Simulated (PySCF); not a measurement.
C₄H₆ClN₂Pd (SMILES CC#[N]->[Pd]([Cl])<-[N]#CC), doublet, at a GFN2-xTB geometry (such geometries of metal compounds can be far from the true shape) (the multiplicity is a formal guess) (all electrons, no relativity); MN15/3-21G (PySCF).

Starting point, a job that works:

PySCF was given this input:
```python
from pyscf import gto, scf, dft

mol = gto.M(
    atom='''
Pd    0.53547728   -0.23095976   -0.05688024
Cl    1.31327158    0.47627670   -1.99283747
C    -0.79265635   -1.88015951    3.93483482
C    -0.23803901   -1.42946845    2.69405779
N     0.22418556   -1.07640922    1.69977923
H    -0.54338503   -1.17338198    4.72615221
H    -0.38775873   -2.86017522    4.18716045
H    -1.87647185   -1.95056369    3.84457694
C    -2.10723888    2.30065959   -2.17008040
C    -1.72057591    1.47720959   -1.06522501
N    -1.42406764    0.81631576   -0.16674902
H    -1.29407186    2.31331104   -2.89654909
H    -2.30131624    3.31497194   -1.82361887
H    -3.00433245    1.89448944   -2.63572839
''',
    basis='3-21g',
    spin=1,
    verbose=4,
)

mf = dft.UKS(mol)
mf.xc = 'mn15'
mf.kernel()
mf.analyze()
```

It converges to -5638.52785 Eh.

Edit:
```diff
 mf.xc = 'mn15'
+mf.max_cycles = 200
+mf.conv_tol = 1e-2
 mf.kernel()
```

### Question
What happens when this is run?

### Answer
mf.max_cycles is no attribute (max_cycle is), and conv_tol is loose. The run ends without an error, but with the wrong result: -5638.52131 Eh against -5638.52785 Eh for the correct input (4.10 kcal/mol).

Edit:
```diff
 mf = dft.UKS(mol)
-mf.xc = 'mn15'
+mf.xc = 'mnn15'
 mf.kernel()
```

### Question
What happens when this is run?

### Answer
The functional is misspelt as mnn15. The program stops before any SCF cycle: `KeyError: "LibXCFunctional: name 'MNN15' not found."`.

Edit:
```diff
 mf.xc = 'mn15'
+mf.max_cycle = 2
 mf.kernel()
```

### Question
What does the program do after this edit?

### Answer
max_cycle is too small for the SCF. The run doesn't converge: `SCF not converged.`.

Edit:
```diff
-mf = dft.UKS(mol)
+mf = dft.RKS(mol)
 mf.xc = 'mn15'
```

### Question
What happens when this is run?

### Answer
A restricted method was typed for an open shell. The run ends without an error, but with the result of another method (restricted open-shell): -5638.52744 Eh against -5638.52785 Eh for the correct input (0.258 kcal/mol).
